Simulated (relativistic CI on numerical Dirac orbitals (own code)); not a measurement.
**Sensitivity of the levels of Ts⁴²⁺ to α and to the nuclear radius**

Method of calculation: Dirac-Coulomb-Breit CI, separate exchange-only KLI orbitals for each configuration, derivatives by finite differences, unscaled Slater integrals, QED left out (own radial code, finite nucleus).

CI space (outside the closed core [Kr] 4d10 4f14): 5s2 5p6 5d7, 5s2 5p6 5d6 5f, 5s2 5p5 5d8, 5s2 5p4 5d9, 5s2 5p6 5d6 6s, 5s 5p6 5d8, 5s2 5p6 5d5 6s2, 5p6 5d9. Levels of other configurations are missing.

With x = (α/α₀)² − 1 an excitation energy changes as ω = ω₀ + qx; K = 2q/ω₀ is the relative enhancement. Terms are leading LS components, so labels can repeat. The field-shift factor is F = δν/δ⟨r²⟩ for the transition from the lowest level.

Lowest level 5s2 5p6 5d7 4F_9/2.

```csv
Level,ω₀ (cm⁻¹),q (cm⁻¹),K,F (GHz/fm²)
5s2 5p6 5d7 2P_3/2,32851,896.7,0.0546,2.35
5s2 5p6 5d7 2D_5/2,56104,3659,0.13,8.27
5s2 5p6 5d7 4F_7/2,393520,412300,2.1,246
5s2 5p6 5d7 4F_9/2,414957,409800,1.98,247
5s2 5p6 5d7 4P_3/2,419794,412100,1.96,256
5s2 5p6 5d7 4P_5/2,427951,414300,1.94,256
5s2 5p6 5d7 2P_1/2,430000,412800,1.92,244
5s2 5p6 5d7 2H_11/2,442519,409600,1.85,252
5s2 5p6 5d7 2F_7/2,460104,412400,1.79,259
5s2 5p6 5d7 2F_5/2,467493,408800,1.75,263
5s2 5p6 5d7 2D_3/2,520094,412200,1.59,265
5s2 5p6 5d7 4F_5/2,807996,823300,2.04,494
5s2 5p6 5d7 4P_3/2,819430,825300,2.01,493
5s2 5p6 5d7 4P_1/2,836526,825800,1.97,490
5s2 5p6 5d7 2H_9/2,839225,822000,1.96,501
5s2 5p6 5d7 2G_7/2,844040,820600,1.94,500
5s2 5p6 5d7 2D_5/2,913866,825200,1.81,505
5s2 5p6 5d7 2D_3/2,1243717,1.238e+06,1.99,738
5s2 5p6 5d6 5f 4G°_9/2,1801635,9051,0.01,474
5s2 5p6 5d6 5f 4F°_7/2,1816531,27270,0.03,484
5s2 5p6 5d6 5f 4H°_11/2,1823001,39.75,4.36e-05,475
5s2 5p6 5d6 5f 4D°_5/2,1830473,11440,0.0125,478
5s2 5p6 5d6 5f 4D°_1/2,1834803,18380,0.02,481
```

At this charge energies of transitions that change n are usually good to better than 1 %, and those within a shell (Δn = 0) to a few per cent.
